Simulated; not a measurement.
F2Si, SMILES `F[Si]F` (charge 0, multiplicity 3).

Z-matrix (Å, degrees):
```
Si
F 1 1.5975
F 1 1.5975 2 113.68
```
Charge 0, spin multiplicity 3.

Frozen-core energies in 6-31g from the program at a geometry from PBE0-D3(BJ)/def2-TZVP; the HF reference has <S^2> = 2.00 and the T1 diagnostic is 0.016.

```json
[
 {"level": "HF", "energy (Ha)": "-487.68992"},
 {"level": "MP2", "energy (Ha)": "-487.96399"},
 {"level": "CCSD", "energy (Ha)": "-487.96431"},
 {"level": "CCSD(T)", "energy (Ha)": "-487.96806"}
]
```

Estimate the energies of CCSDT, CCSDT(Q) and CCSDTQ, and give each level's difference from CCSDTQ.


```tsv
level	energy (Ha)	difference from CCSDTQ (mHa)
MP2	-487.96399	5.19
CCSD	-487.96431	4.86
CCSD(T)	-487.96806	1.12
CCSDT	-487.96843	0.75
CCSDT(Q)	-487.96927	-0.09
CCSDTQ	-487.96918	0.00
```

The rows from MP2 to CCSDT add their correlation energies to an HF energy of -487.68992 Ha, while CCSDT(Q) and CCSDTQ rest on -487.68994 Ha from separate runs, so the last digit of the first four differences is uncertain.
